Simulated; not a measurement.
Reactions of C7H14O2 (`CCC(C)(C)OC(C)=O`).

Computed with an electronic-structure code on PBE0-D4/def2-TZVP structures; ΔE is electronic, products minus reactants. CCSD(T)/CBS is the MP2 limit (def2-TZVPP, def2-QZVPP) plus CCSD(T) − MP2 in def2-TZVPP, frozen cores. This one scheme is used for every species. Each species was taken in one conformer, which may not be the lowest.

Q: Order these by ΔE at CCSD(T)/CBS, lowest first. (Estimate.)
A. `CCC(C)(C)OC(C)=O` + `CCSS` → `CCSSCC` + `CC(=O)OC(C)C`
B. `CCC(C)(C)OC(C)=O` → `CCC(C)(C)C` + `O=C=O`
C. `CCC(C)(C)OC(C)=O` + H₂S → `CCC(C)(C)S` + `CC(=O)O`
D. `CCC(C)(C)OC(C)=O` + H–F → `CC(=O)F` + `CCC(C)(C)O`

A: B (-41.7 kJ/mol), C (-19.6 kJ/mol), A (-5.0 kJ/mol), D (+31.5 kJ/mol).

Largest T1 diagnostic: 0.018, for `O=C=O`.

Wall-clock times of runs on species here: PBE0-D4/def2-TZVP vibrational analysis (7 runs), 1.2 s to 3.1 min each. They ran on 2 to 4 threads of various AMD EPYC, Arm Neoverse and Intel Xeon processors (where recorded), plus one NVIDIA H100 GPU for one of the runs. Some shared hosts and GPUs; development build.
